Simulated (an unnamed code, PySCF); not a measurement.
This singlet lies 1.69 eV below the relaxed triplet at the level frozen-core CCSD(T)/cc-pVDZ // PBE0-D3(BJ)/def2-TZVP (unnamed code).

CH₃GeNO, SMILES `[Ge]([CH]=O)[NH2]` (lower singlet) (charge 0, multiplicity 1)

These are PBE-D3(BJ)/def2-TZVP // PBE0-D3(BJ)/def2-TZVP in PySCF values and carry that method's errors.

```yaml
HOMO: -4.88 eV
dipole_moment: 1.17 D
HOMO–LUMO gap: 1.56 eV
LUMO: -3.32 eV
total_energy: -2246.4430 Ha
cost: about 50 core-seconds (a rough figure)
```

```xyz
7

N      1.3435    -0.1007     0.2053
Ge     0.5292     1.0021    -0.9574
C     -1.3253     0.2741    -0.2667
O     -1.4019    -0.5742     0.5851
H      0.7900    -0.7023     0.8056
H      2.3387    -0.1893     0.3243
H     -2.2742     0.6811    -0.6960
```
